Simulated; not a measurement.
Consider the formal exchange of groups at the Sn–Si bond: `C[SiH2][SnH2][CH3]` + `CCOC(F)F` → `CC[O][SnH2][CH3]` + `C[SiH2]C(F)F`.

Isolated molecules relaxed with PBE0-D4/def2-TZVP; ΔE leaves out vibrations. CCSD(T)/CBS is the MP2 limit (def2-TZVPP, def2-QZVPP) plus CCSD(T) − MP2 in def2-TZVPP, frozen cores. Functionals use def2-TZVPP. B3LYP here is the variant with VWN-RPA as its local correlation; programs differ in this. def2 core potentials past Kr. For Sn outer-core shells are correlated without core-valence functions, which leaves a few kJ/mol of doubt a bond. One conformer a species, not always the lowest.

**Question.** Is it downhill or uphill in electronic energy at CCSD(T)/CBS, and by how much? (An estimate is asked.)

**Answer.** The calculation gave: Uphill: ΔE = +0.20 eV.

**Question.** What do these levels give: B3LYP-D4, B2PLYP, r2SCAN, CCSD(T)/def2-TZVPP, MP2/def2-QZVPP, MP2/CBS(def2)? (Estimate.)

**Answer.** Computed: B3LYP-D4 0.21, B2PLYP 0.21, r2SCAN 0.30, CCSD(T)/def2-TZVPP 0.29, MP2/def2-QZVPP 0.20, MP2/CBS(def2) 0.18 eV.

Largest T1 diagnostic among the species: 0.012.

From PBE to PBE0 (25 % exact exchange), in def2-TZVPP and without D4, ΔE moves by +0.08 eV.

Wall times of runs on species here (11 to 15 atoms): PBE0-D4/def2-TZVPP single point (4 runs), 2.1 to 16 s each on 2 to 4 threads, plus one NVIDIA H100 GPU for 2 of the runs; PBE0-D4/def2-TZVP vibrational analysis, 3.2 min on 4 threads. They ran on AMD EPYC 7R13 or Intel Xeon at 2.6 GHz (where recorded). Some hosts and some GPUs were shared, and the program was a development build.
